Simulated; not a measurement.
Computed with an electronic-structure code on PBE0-D4/def2-TZVP structures; ΔE is electronic, products minus reactants. CCSD(T)/CBS adds triple-zeta CCSD(T) − MP2 to the extrapolated MP2 energy (def2 sets, frozen cores). DFT in def2-TZVPP. For Br outer-core shells are correlated without core-valence functions, which leaves a few kJ/mol of doubt a bond. Scalar relativity is left out up to krypton. Each species was taken in one conformer, which may not be the lowest.

Reaction (ligand exchange at the Si–C bond): `F/C(Br)=C\[SiH3]` + `OC(S)S` → `OC(S)S[SiH3]` + `C=C(F)Br`

```
        level  ΔE (kcal/mol)
      PBE0-D4          -12.7
MP2/CBS(def2)          -13.0
```

Question: What does CCSD(T)/CBS give? (Best estimate.)

Answer: The calculation gave: -12.5 kcal/mol. The listed levels differ from it by -0.2, -0.5 kcal/mol.

Largest T1 diagnostic among the species: 0.012.

CCSD(T)/CBS has its own doubt, a few kJ/mol and more with outer-core shells, so smaller differences from it don't rank the levels.

Wall-clock times of runs on species here: PBE0-D4/def2-TZVP vibrational analysis (2 runs), 97 s to 2.6 min each. They ran on 2 to 4 threads of Arm Neoverse V2 (where recorded). Some shared hosts; development build.
